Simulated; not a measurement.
```xyz
10

N     0.678   -1.443    0.234
Si    0.614    0.163   -0.317
Br    1.875    1.612    0.837
C    -1.185    0.717   -0.164
F    -1.679    0.334    1.081
H     1.528   -1.979    0.165
H     0.162   -1.681    1.069
H     1.099    0.245   -1.712
H    -1.797    0.234   -0.933
H    -1.294    1.800   -0.261
```

The species carries charge 0 and has multiplicity 1.

List the PBE/def2-TZVPP orbital energies in eV. (Estimate.)

The program gave: Occupied: -13088.59, -1780.58, -1681.72, -1516.09, -1516.03, -1516.02, -659.92, -380.47, -270.82, -228.51, -170.66, -170.48, -170.47, -138.22, -95.00, -94.93, -94.92, -67.33, -67.28, -67.27, -67.14, -67.14, -29.94, -21.59, -19.08, -17.31, -13.34, -12.66, -12.21, -11.92, -10.76, -9.95, -9.02, -8.28, -7.76, -7.17, -6.82, -6.53. Lowest empty: -0.81, -0.10, 0.42, 0.66, 1.28, 1.61, 1.85, 1.90.
